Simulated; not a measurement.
Be, singlet.

The input:
Input:
```yaml
crystal:
  periodic: [false, false, false]
  atoms:
    - {symbol: Be, position_ang: [0.00000000, 0.00000000, 0.00000000]}
basis:
  gaussian:
    orbitals: STO-3G
hamiltonian:
  xc: {name: BHLYP}
```

Task: What does this run give for the total energy, number of basis functions?

Result: 
```yaml
total_energy: -28.887694 Ry
number_of_basis_functions: 5
```
